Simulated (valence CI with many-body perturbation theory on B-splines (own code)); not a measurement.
## Ra LXV: E2, M1 decay

Method: relativistic CI+MBPT: six valence electrons over a frozen Dirac-Fock core [Ar], radial functions for each j: 7 s, 7 p, 8 d, 6 f, 4 g, 1 h, with the one-electron correlation potential Σ1, the two-electron term Σ2, the three-electron term Σ3, Breit, model QED; selected CI, second order for the rest, scaled by the run's own slope (own B-spline code, finite nucleus).

The last digits are not significant, and no measured levels were compared; by estimate large intervals hold to a few tenths of a per cent, small ones and those within an open d or f shell to about a per cent. Core correlation moves these levels by up to 21000 cm⁻¹, and in measured spectra 5 to 20 % of such shifts remained as error; rates that hang on mixing are uncertain with them. Among the levels kept, up to 880 cm⁻¹ of a level comes from second order outside the variational space, and about a tenth of that is noise between levels of different J, which matters for small intervals. The list stops below the first excitations out of the core. Only levels of the ground parity were solved; by the run's estimate the other parity begins above the list, which can be wrong where configurations are misplaced.

Lines 1 to 47 of 47 in falling wavelength, among levels below 2633400 cm⁻¹, chosen from the decays that carry over 1 % of a level's rate. Wavelengths and rates use the calculated energies. Electric multipoles are in the length gauge with retardation, E1 and E2 with the static RPA response of the core. M1 uses the relativistic operator with retardation. Weak lines are less certain than strong ones. Lines between different terms over intervals too small for the method are left out, as are lines whose strength nearly cancels. The highest levels of a list are the least certain. Branching is blank where the lifetime is uncertain.

Levels are named by their leading jj configuration (3d3/2^4 stands for four electrons in 3d with j = 3/2), which in mixed levels can hold well under half, so a name can repeat and another be missing. Letters in brackets count levels of one name in rising energy.

| λ vac (Å) | Upper | Lower | Type | A (s⁻¹) | Branch % |
| --- | --- | --- | --- | --- | --- |
| 1179 | (3d3/2^4 3d5/2^2) J=2 | (3d3/2^4 3d5/2^2) J=4 | E2 | 4.61e-02 | 100.0 |
| 696.8 | (3d3/2^3 3d5/2^3) J=4 [b] | (3d3/2^3 3d5/2^3) J=3 [b] | M1 | 5.18e+03 | 1.2 |
| 492.6 | (3d3/2^4 3d5/2^2) J=0 | (3d3/2^4 3d5/2^2) J=2 | E2 | 1.38e+01 | 100.0 |
| 490.8 | (3d3/2^3 3d5/2^3) J=0 | (3d3/2^3 3d5/2^3) J=1 [a] | M1 | 9.80e+04 |  |
| 421.3 | (3d3/2^3 3d5/2^3) J=4 [b] | (3d3/2^3 3d5/2^3) J=5 | M1 | 1.53e+04 | 3.5 |
| 320.4 | (3d3/2^3 3d5/2^3) J=4 [b] | (3d3/2^3 3d5/2^3) J=4 [a] | M1 | 3.79e+04 | 8.6 |
| 299.2 | (3d3/2^3 3d5/2^3) J=2 [b] | (3d3/2^3 3d5/2^3) J=3 [a] | M1 | 7.88e+04 | 2.5 |
| 106.0 | (3d3/2^2 3d5/2^4) J=2 | (3d3/2^3 3d5/2^3) J=1 [b] | M1 | 1.26e+06 | 1.4 |
| 103.1 | (3d3/2^2 3d5/2^4) J=0 | (3d3/2^3 3d5/2^3) J=1 [b] | M1 | 3.35e+06 | 3.3 |
| 101.2 | (3d3/2^3 3d5/2^3) J=1 [a] | (3d3/2^4 3d5/2^2) J=0 | M1 | 6.82e+06 | 13.1 |
| 99.18 | (3d3/2^2 3d5/2^4) J=4 | (3d3/2^3 3d5/2^3) J=4 [b] | M1 | 9.55e+05 | 1.4 |
| 98.07 | (3d3/2^2 3d5/2^4) J=3 | (3d3/2^3 3d5/2^3) J=3 [c] | M1 | 9.61e+05 | 1.4 |
| 97.97 | (3d3/2^2 3d5/2^4) J=3 | (3d3/2^3 3d5/2^3) J=2 [b] | M1 | 2.05e+06 | 3.1 |
| 95.39 | (3d3/2^2 3d5/2^4) J=5 | (3d3/2^3 3d5/2^3) J=4 [b] | M1 | 5.79e+06 | 13.9 |
| 90.75 | (3d3/2^2 3d5/2^4) J=2 | (3d3/2^3 3d5/2^3) J=3 [b] | M1 | 1.30e+06 | 1.4 |
| 87.83 | (3d3/2^3 3d5/2^3) J=3 [a] | (3d3/2^4 3d5/2^2) J=2 | M1 | 1.17e+07 | 25.8 |
| 86.83 | (3d3/2^2 3d5/2^4) J=4 | (3d3/2^3 3d5/2^3) J=3 [b] | M1 | 2.74e+06 | 3.9 |
| 84.44 | (3d3/2^2 3d5/2^4) J=3 | (3d3/2^3 3d5/2^3) J=3 [b] | M1 | 3.01e+06 | 4.5 |
| 83.94 | (3d3/2^3 3d5/2^3) J=1 [a] | (3d3/2^4 3d5/2^2) J=2 | M1 | 4.53e+07 | 86.9 |
| 83.43 | (3d3/2^2 3d5/2^4) J=3 | (3d3/2^3 3d5/2^3) J=2 [a] | M1 | 9.73e+06 | 14.6 |
| 81.97 | (3d3/2^2 3d5/2^4) J=2 | (3d3/2^3 3d5/2^3) J=1 [a] | M1 | 2.10e+07 | 23.3 |
| 81.74 | (3d3/2^3 3d5/2^3) J=3 [a] | (3d3/2^4 3d5/2^2) J=4 | M1 | 3.37e+07 | 74.2 |
| 81.60 | (3d3/2^3 3d5/2^3) J=4 [a] | (3d3/2^4 3d5/2^2) J=4 | M1 | 3.91e+07 | 100.0 |
| 80.28 | (3d3/2^2 3d5/2^4) J=4 | (3d3/2^3 3d5/2^3) J=5 | M1 | 1.02e+07 | 14.8 |
| 80.18 | (3d3/2^2 3d5/2^4) J=0 | (3d3/2^3 3d5/2^3) J=1 [a] | M1 | 9.78e+07 | 96.7 |
| 79.05 | (3d3/2^3 3d5/2^3) J=1 [b] | (3d3/2^4 3d5/2^2) J=0 | M1 | 1.78e+07 | 92.7 |
| 78.57 | (3d3/2^2 3d5/2^4) J=2 | (3d3/2^3 3d5/2^3) J=3 [a] | M1 | 6.66e+07 | 73.7 |
| 77.78 | (3d3/2^2 3d5/2^4) J=5 | (3d3/2^3 3d5/2^3) J=5 | M1 | 1.10e+07 | 26.5 |
| 77.51 | (3d3/2^2 3d5/2^4) J=5 | (3d3/2^3 3d5/2^3) J=6 | M1 | 2.23e+07 | 53.6 |
| 77.22 | (3d3/2^3 3d5/2^3) J=2 [a] | (3d3/2^4 3d5/2^2) J=2 | M1 | 2.45e+07 | 99.9 |
| 77.18 | (3d3/2^3 3d5/2^3) J=6 | (3d3/2^4 3d5/2^2) J=4 | E2 | 1.17e+03 | 100.0 |
| 76.91 | (3d3/2^3 3d5/2^3) J=5 | (3d3/2^4 3d5/2^2) J=4 | M1 | 8.33e+06 | 99.9 |
| 76.38 | (3d3/2^3 3d5/2^3) J=3 [b] | (3d3/2^4 3d5/2^2) J=2 | M1 | 3.92e+06 | 28.1 |
| 76.25 | (3d3/2^2 3d5/2^4) J=6 | (3d3/2^3 3d5/2^3) J=5 | M1 | 6.83e+06 | 29.4 |
| 75.98 | (3d3/2^2 3d5/2^4) J=6 | (3d3/2^3 3d5/2^3) J=6 | M1 | 1.64e+07 | 70.5 |
| 75.74 | (3d3/2^2 3d5/2^4) J=4 | (3d3/2^3 3d5/2^3) J=4 [a] | M1 | 5.48e+07 | 79.1 |
| 73.92 | (3d3/2^2 3d5/2^4) J=3 | (3d3/2^3 3d5/2^3) J=4 [a] | M1 | 2.26e+07 | 34.0 |
| 73.80 | (3d3/2^2 3d5/2^4) J=3 | (3d3/2^3 3d5/2^3) J=3 [a] | M1 | 2.76e+07 | 41.6 |
| 73.51 | (3d3/2^2 3d5/2^4) J=5 | (3d3/2^3 3d5/2^3) J=4 [a] | M1 | 2.48e+06 | 6.0 |
| 71.73 | (3d3/2^3 3d5/2^3) J=3 [b] | (3d3/2^4 3d5/2^2) J=4 | M1 | 9.97e+06 | 71.5 |
| 71.68 | (3d3/2^3 3d5/2^3) J=0 | (3d3/2^4 3d5/2^2) J=2 | E2 | 5.15e+04 |  |
| 68.12 | (3d3/2^3 3d5/2^3) J=1 [b] | (3d3/2^4 3d5/2^2) J=2 | M1 | 1.31e+06 | 6.8 |
| 67.90 | (3d3/2^3 3d5/2^3) J=2 [b] | (3d3/2^4 3d5/2^2) J=2 | M1 | 3.06e+06 | 95.7 |
| 67.85 | (3d3/2^3 3d5/2^3) J=3 [c] | (3d3/2^4 3d5/2^2) J=2 | M1 | 5.47e+06 | 56.8 |
| 65.04 | (3d3/2^3 3d5/2^3) J=4 [b] | (3d3/2^4 3d5/2^2) J=4 | M1 | 3.67e+05 | 83.5 |
| 65.04 | (3d3/2^3 3d5/2^3) J=4 [b] | (3d3/2^4 3d5/2^2) J=4 | E2 | 1.16e+04 | 2.6 |
| 64.16 | (3d3/2^3 3d5/2^3) J=3 [c] | (3d3/2^4 3d5/2^2) J=4 | M1 | 4.13e+06 | 42.9 |

The calculation behind this took 3.1 min (wall time) on one thread of Intel Xeon at 2.3 GHz. The host was shared with other jobs.
